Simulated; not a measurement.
Compare A (`[AlH2][CH]1N[SiH2]1`) with its isomer B (`C[N]1[AlH][SiH2]1`).

Gas-phase electronic energies from the program, PBE0-D4/def2-TZVP geometries. CBS: MP2 limit from def2 TZ/QZ plus the TZ coupled-cluster correction, frozen cores. Functionals use def2-TZVPP. B3LYP here is the variant with VWN-RPA as its local correlation; programs differ in this.

Question: Which isomer does CCSD(T)/CBS put lower? Give the gap. (Best estimate.)

Answer: The calculation gave: B, by 110.7 kJ/mol.

Question: Give E(B) − E(A) in kJ/mol with PBE-D4, ωB97M-V, B3LYP, LDA (SPW92), CCSD(T)/def2-TZVPP, CCSD/def2-TZVPP, PBE0-D4. (Best estimate.)

Answer: The calculation gave: PBE-D4 -117.7, ωB97M-V -106.8, B3LYP -116.0, LDA (SPW92) -123.8, CCSD(T)/def2-TZVPP -114.3, CCSD/def2-TZVPP -114.3, PBE0-D4 -117.9. None reverses the order clearly.

Question: Does the order hold for the free energy at 298.15 K (harmonic terms from PBE0-D4)? (Estimate.)

Answer: the program gave: Yes: G(B) − G(A) = -95.5 kJ/mol.

Largest T1 diagnostic: 0.015.

At CCSD(T), def2-SVP lies −17.5 kJ/mol from the extrapolated value and def2-TZVPP −3.6 kJ/mol. Leaving LDA and LC-ωPBE aside and taking each functional with its dispersion term where it has one, the values, not all of them listed here, spread over 13.4 kJ/mol, from HSE06-D4 to B97M-V. LDA lies −6.1 kJ/mol from PBE without D4.

Wall times of runs on species here (10 atoms): CCSD(T)/def2-SVP single point (2 runs), 3.1 to 3.7 s each; PBE0-D4/def2-TZVPP single point (2 runs), 3.9 to 4.1 s each; wB97M-V/def2-TZVPP single point (2 runs), 15 to 17 s each; PBE0-D4/def2-TZVP vibrational analysis (2 runs), 2.9 min each. They ran on 2 threads of Arm Neoverse V1 or Arm Neoverse V2. The hosts were shared with other jobs. The program was a development build.
